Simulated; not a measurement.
Species: Ag3+. Configuration: [Kr] 4d7 4f1 (not the ground configuration).

All-electron calculation, scalar-relativistic Kohn-Sham, Wu-Cohen GGA, spin-unpolarised, spherical densities, finite nucleus; Fermi nuclear charge, rms radius 4.5454 fm. Program: a radial shooting solver on a logarithmic mesh with Libxc functionals.

Energy parts (eV):
part                       energy
total                 -144531.792
kinetic                150151.409
electron-nucleus      -347296.896
Hartree                 56603.802
exchange-correlation    -3990.107

Orbitals (lengths in bohr, moments of r in powers of bohr; r(max) is where P^2 peaks):
orbital  occ.  eigenvalue (eV)      <r>     <r^2>   r(max)
1s          2        -25375.32  0.03112  0.001309  0.02016
2s          2        -3778.927   0.1350   0.02147   0.1140
2p          6        -3395.606   0.1177   0.01691  0.09113
3s          2        -732.9253   0.3686    0.1554   0.3326
3p          6        -606.9873   0.3676    0.1569   0.3258
3d         10        -408.1671   0.3456    0.1423   0.2736
4s          2        -142.5863   0.9006    0.9171   0.8188
4p          6        -105.4539   0.9772     1.089   0.8698
4d          7         -51.4292    1.205     1.703   0.9968
4f          1         -12.1188    3.638     15.57    3.323

The highest occupied level is 4f at -12.119 eV. Summed over all electrons, <r^2> = 38.68 bohr^2, which gives a Langevin (diamagnetic) susceptibility term of -30.6 x 10^-6 cm^3/mol.

The calculation behind this needed 0.11 s of wall time on one thread of Arm Neoverse V2. The host was shared, so the time is rough.
